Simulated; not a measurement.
Rb1.75+, configuration [Ar] 3d10 4s2 4p(up 3, down 2.25) (fractional occupations, a model configuration).

Method: scalar-relativistic Kohn-Sham, SCAN, spin-polarised, spherical densities, finite nucleus; meta-GGA in the generalised Kohn-Sham scheme; Fermi nuclear charge, rms radius 4.2036 fm; computed with a radial shooting solver on a logarithmic mesh with Libxc functionals.

Energy parts (eV):
part                       energy
total                  -81118.731
kinetic                 83082.010
electron-nucleus      -194927.523
Hartree                 33473.036
exchange-correlation    -2746.254

Orbitals (lengths in bohr, moments of r in powers of bohr; <r^-3> diverges for s and p1/2; r(max) is where P^2 peaks; r(90%) holds 90 % of the orbital's charge):
orbital,occ.,eigenvalue (eV),r(max),r(90%),<r^-3>
1s up,1,-15087.54,0.02629,0.0721,-
1s down,1,-15087.45,0.02629,0.0721,-
2s up,1,-2040.902,0.1494,0.275,-
2s down,1,-2040.866,0.1494,0.275,-
2p up,3,-1808.428,0.1197,0.253,1644
2p down,3,-1808.346,0.1197,0.253,1644
3s up,1,-321.4935,0.4503,0.755,-
3s down,1,-321.4097,0.4504,0.755,-
3p up,3,-246.0328,0.4463,0.787,249.8
3p down,3,-245.9273,0.4464,0.787,249.7
3d up,5,-121.9784,0.3943,0.854,30.88
3d down,5,-121.8385,0.3943,0.853,30.90
4s up,1,-48.7177,1.256,2.11,-
4s down,1,-47.7355,1.256,2.11,-
4p up,3,-31.5834,1.403,2.46,26.13
4p down,2.25,-30.6583,1.402,2.47,25.94

The highest occupied level is 4p down at -30.658 eV. The electron density at the nucleus is 5.575e+04 e/bohr^3 (large components only).

Cost: the calculation behind this needed 0.27 s of wall time on one thread (processor not recorded).
